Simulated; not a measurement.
A geometry optimisation was started from the structure below. S2Si, start arrangement: linear chain, atoms in the order Si-S-S.

```xyz
3

Si     0.0000     0.0000    -2.1224
S      0.0000     0.0000     0.0000
S      0.0000     0.0000     2.1224
```
Charge 0, spin multiplicity 1.

Question: Describe the outcome of relaxing it with PBE-D3(BJ)/def2-TZVP, restricted.

Answer: After 5 energy evaluations the energy has fallen by 10.8 kcal/mol and the network of the start is kept, and the end is a linear chain Si–S–S. The end point (C∞v): minimum.

Final geometry:
```xyz
3

Si     0.0000     0.0000    -1.9665
S      0.0000     0.0000     0.0118
S      0.0000     0.0000     1.9547
```

Another start of this set ends 51.1 kcal/mol lower at this level (a linear chain S–Si–S; D∞h). The multiplicity was held at 1; other spin states were not compared, and one may lie lower. Bonds are judged by distance (1.2 times the sum of covalent radii, 1.32 for bridging hydrogen, 1.5 where pieces are held stiffly; atoms across a flat four-ring of two O, N, S or halogen bridges, and doubly bridged s-block atoms, are not joined).
